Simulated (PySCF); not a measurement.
Molecule: `InChI=1S/Br2Cl2Si/c1-5(2,3)4`.

Atoms are numbered as in `[Cl:1][Si:2]([Cl:3])([Br:4])[Br:5]`.

Geometry PBE0-D3(BJ)/def2-SVP throughout; GIAO in PySCF 2.14, gas phase, one conformer, non-relativistic; equivalent atoms averaged; basis pcSseg-2.

(1) How do the absolute shieldings σ depend on the functional? (ppm; last column core-seconds on shared hosts with different chips, so compare them loosely)

(2) Which nucleus moves most, in ppm?

## Answers

(1) 
| functional | kind | Cl1/Cl3 | Si2 | Br4/Br5 | core-s |
| --- | --- | --- | --- | --- | --- |
| HF | Hartree–Fock | 814.5 | 361.5 | 2406.0 | 28 |
| LDA | LDA | 629.0 | 268.0 | 1981.2 | 36 |
| PBE | GGA | 665.8 | 294.1 | 2058.3 | 40 |
| BLYP | GGA | 657.0 | 277.5 | 2032.6 | 40 |
| BP86 | GGA | 663.9 | 291.7 | 2050.4 | 40 |
| OPBE | GGA | 708.5 | 334.3 | 2142.5 | 40 |
| KT2 | GGA | 676.2 | 323.2 | 2074.0 | 38 |
| KT3 | GGA | 701.8 | 335.0 | 2121.0 | 38 |
| B97-D | GGA | 687.7 | 308.9 | 2078.8 | 38 |
| B3LYP | global hybrid | 695.1 | 290.9 | 2121.3 | 40 |
| PBE0 | global hybrid | 713.4 | 310.3 | 2168.3 | 37 |
| mPW1PW91 | global hybrid | 713.5 | 308.6 | 2166.3 | 36 |
| WP04 | global hybrid | 707.7 | 295.9 | 2108.9 | 50 |
| B97-2 | global hybrid | 722.1 | 318.7 | 2169.4 | 48 |
| BHandHLYP | global hybrid | 743.7 | 314.0 | 2236.3 | 48 |
| CAM-B3LYP | range-separated hybrid | 716.9 | 291.7 | 2167.1 | 66 |
| wB97X-D | range-separated hybrid | 725.1 | 307.2 | 2193.9 | 68 |
| LC-wPBE | range-separated hybrid | 752.9 | 309.9 | 2239.9 | 77 |

(2) Br4/Br5 (bromine bonded to Si): from 1981.2 ppm with LDA to 2406.0 ppm with HF. The smallest spread is 93.5 ppm, at Si2.

Relativistic effects, spin–orbit coupling among them, are left out; they matter for Br and for the light atoms bonded to it.

Hardware used for the timed runs behind this: one thread of Arm Neoverse V1 (where recorded). Some machines were shared with other jobs.
